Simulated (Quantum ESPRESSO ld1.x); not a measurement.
Values are calculated unless marked as measured or tabulated.
Pa64+, 27 electrons, occupied as [Ar] 3d9. Code: ld1.x of Quantum ESPRESSO 7.5. Model: scalar-relativistic Kohn-Sham, LDA (Slater exchange, VWN5 correlation), spin-polarised, spherical densities, point nucleus; open shells are filled with parallel spins first.

Radial electron density D(r) = 4 pi r^2 rho(r):

| r (bohr) | D(r) (e/bohr) | spin D(r) |
|---|---|---|
| 0.0006845 | 12.55 | -0.000115 |
| 0.0007595 | 14.46 | -0.000132 |
| 0.0008495 | 16.81 | -0.000152 |
| 0.0009426 | 19.30 | -0.000175 |
| 0.001054 | 22.34 | -0.000201 |
| 0.00117 | 25.55 | -0.000229 |
| 0.001309 | 29.43 | -0.000263 |
| 0.001452 | 33.47 | -0.000298 |
| 0.001624 | 38.32 | -0.000339 |
| 0.001802 | 43.31 | -0.000380 |
| 0.002016 | 49.20 | -0.000429 |
| 0.002236 | 55.16 | -0.000477 |
| 0.002502 | 62.06 | -0.000532 |
| 0.002776 | 68.89 | -0.000584 |
| 0.003105 | 76.62 | -0.000642 |
| 0.003445 | 84.02 | -0.000694 |
| 0.003853 | 92.09 | -0.000747 |
| 0.004275 | 99.50 | -0.000790 |
| 0.004782 | 107.1 | -0.000824 |
| 0.005306 | 113.7 | -0.000840 |
| 0.005888 | 119.5 | -0.000830 |
| 0.006586 | 124.5 | -0.000775 |
| 0.007307 | 127.8 | -0.000656 |
| 0.008173 | 129.8 | -0.000407 |
| 0.009069 | 130.0 | 0.0000114 |
| 0.01014 | 128.6 | 0.000807 |
| 0.01126 | 125.9 | 0.00209 |
| 0.01259 | 122.1 | 0.00447 |
| 0.01397 | 118.2 | 0.00823 |
| 0.01563 | 114.7 | 0.0151 |
| 0.01734 | 112.9 | 0.0257 |
| 0.01939 | 113.5 | 0.0446 |
| 0.02152 | 117.0 | 0.0730 |
| 0.02407 | 124.2 | 0.122 |
| 0.02671 | 133.6 | 0.193 |
| 0.02987 | 145.5 | 0.310 |
| 0.03315 | 156.5 | 0.472 |
| 0.03707 | 166.1 | 0.726 |
| 0.04114 | 170.7 | 1.06 |
| 0.04601 | 169.8 | 1.55 |
| 0.05105 | 163.1 | 2.14 |
| 0.05665 | 152.3 | 2.88 |
| 0.06336 | 138.8 | 3.84 |
| 0.07031 | 128.1 | 4.82 |
| 0.07864 | 121.7 | 5.92 |
| 0.08726 | 122.1 | 6.86 |
| 0.0976 | 128.2 | 7.64 |
| 0.1083 | 135.4 | 8.01 |
| 0.1211 | 139.8 | 7.92 |
| 0.1344 | 136.3 | 7.35 |
| 0.1503 | 122.5 | 6.28 |
| 0.1668 | 101.6 | 5.02 |
| 0.1866 | 74.70 | 3.59 |
| 0.207 | 50.35 | 2.39 |
| 0.2316 | 28.97 | 1.37 |
| 0.257 | 15.22 | 0.728 |
| 0.2874 | 6.523 | 0.318 |
| 0.3189 | 2.539 | 0.127 |
| 0.3567 | 0.7632 | 0.0397 |
| 0.3958 | 0.2066 | 0.0112 |
| 0.4427 | 0.04031 | 0.00230 |
| 0.4912 | 0.007006 | 0.000420 |

D(r) has 3 maxima, at r = 0.00871, 0.0428, 0.122 bohr, and minima at 0.0179, 0.0825 bohr, inside which lie 1.86, 11.14 electrons.

The run behind this took 0.62 s of wall time on one thread (processor not recorded).
